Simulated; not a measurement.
Results of a calculation; reference values are marked as such.
Zr, 40 electrons, occupied as [Kr] 5s2 4d(up 1.25, down 0.75) (fractional occupations, a model configuration). Code: a radial shooting solver on a logarithmic mesh with Libxc functionals. Model: scalar-relativistic Kohn-Sham, PBE, spin-polarised, spherical densities, point nucleus.

Radial electron density D(r) = 4 pi r^2 rho(r):

r (bohr),D(r) (e/bohr),spin D(r)
0.002242,2.968,-0.00000178
0.003014,4.914,-0.00000298
0.00402,7.865,-0.00000488
0.005405,12.40,-0.00000804
0.007209,18.62,-0.0000131
0.009693,26.91,-0.0000220
0.01293,36.11,-0.0000381
0.01738,44.84,-0.0000715
0.02318,49.85,-0.000139
0.03117,49.25,-0.000274
0.04157,44.60,-0.000476
0.05589,42.45,-0.000587
0.07454,49.02,0.000113
0.1002,59.76,0.00354
0.1337,59.31,0.0122
0.1797,44.86,0.0274
0.2397,37.08,0.0419
0.3223,44.03,0.0416
0.4298,42.61,0.0193
0.5779,24.47,-0.00142
0.7708,11.40,0.0284
1.036,9.397,0.130
1.382,7.612,0.229
1.858,3.767,0.236
2.478,1.707,0.164
3.332,1.029,0.0778
4.444,0.5297,0.0213
5.975,0.1502,0.00149
7.969,0.02199,-0.000449
10.71,0.001193,-0.0000675

D(r) has 3 maxima, at r = 0.0261, 0.115, 0.366 bohr, and minima at 0.0528, 0.236 bohr, inside which lie 2.05, 11.09 electrons.

The calculation behind this took 0.19 s on one thread (processor not recorded).
